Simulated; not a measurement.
Task: Charge is removed step by step from the 6p down level of neutral berkelium, starting from [Hg] 5f9 6p(up 3, down 3) 7s2. Code: a radial shooting solver on a logarithmic mesh with Libxc functionals. Model: scalar-relativistic Kohn-Sham, PBEsol, spin-polarised, spherical densities, point nucleus; open shells are filled with parallel spins first (spin-orbit coupling, left out, can overturn this in heavy ions). At the starting occupation the eigenvalue is -22.696 eV. Estimate the energy to remove one whole electron from this level, the eigenvalue at the end, and how far E(n) bends from a straight line.

Result: Delta-SCF 27.309 eV; final eigenvalue -32.258 eV; the deviation from the straight line is -1.198 eV at 0.5 electron removed, the largest on the grid computed. Slater's transition state (half an electron removed) gives 27.301 eV. Integrating minus the eigenvalue over the occupation (Janak's theorem) gives 27.359 eV. In this scalar-relativistic scheme the density is built from large components alone, so the theorem holds only approximately. The mean slope of the eigenvalue, de/dn, is 9.56 eV per electron.

Timing: 9 timed runs behind this needed 0.51 to 0.54 s of wall time each (median 0.53 s), on one thread of Arm Neoverse N1. The hosts were shared with other jobs, which can slow a run.
